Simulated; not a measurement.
Al(H)2(Cl)(HOMe) (CH6AlClO), SMILES CO.[AlH2][Cl] (of its parts, which are bonded in the computed structure), neutral, multiplicity 1.

Geometry: r2SCAN-D4/def2-SVP. The structure was generated by enumeration; whether it is a known compound was not checked.

Two levels are set side by side: PBE/def2-SVPD and CAM-B3LYP/def2-SVPD. Energy differences of separate SCF runs at the same geometry; the states with an electron removed or added have multiplicity 2 and 2. Differences are taken from unrounded values.

| quantity | PBE |
|---|---|
| vertical ionisation energy (eV) | 9.39 |
| vertical singlet–triplet gap (eV) | 5.36 |

Question: These are the PBE values. What does CAM-B3LYP give? (Estimate from the structure and the level; the computed values follow.)

Answer: 
| quantity | CAM-B3LYP | PBE minus CAM-B3LYP |
|---|---|---|
| vertical ionisation energy (eV) | 10.01 | -0.62 |
| vertical singlet–triplet gap (eV) | 6.28 | -0.92 |
